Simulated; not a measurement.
Species: KCl (charge 0, singlet). 
Coordinates optimised at B3LYP-D3(BJ)/def2-TZVP:
SMILES: [Cl-].[K+]
```xyz
2

K      0.0000     0.0000    -1.2757
Cl     0.0000     0.0000     1.4258
```

Quantity: vertical electron affinity (to the doublet state of charge -1; a negative value means that the extra electron is unbound and the number depends on the basis; each state is the SCF solution reached for its spin), in eV. Correlated levels leave the core frozen unless marked. Open shells are spin-unrestricted. Spin-orbit coupling is left out. The frozen core is the preceding noble-gas configuration, with the filled d and f shells of earlier blocks. The outer core of K, Ca and their heavier congeners is not correlated, a term that matters for these elements. No relativistic terms. Anions need diffuse functions: def2-D sets add few. 

```tsv
level	program	vertical electron affinity (eV)
BHLYP/def2-TZVPD	unnamed code	0.52
wB97X-V/def2-TZVPD	unnamed code	0.48
CCSD/def2-SVPD	unnamed code	0.45
CCSD/def2-QZVPPD	unnamed code	0.42
CCSD(T)/def2-TZVPPD	unnamed code	0.43
CCSD(T)/def2-QZVPPD	unnamed code	0.43
```
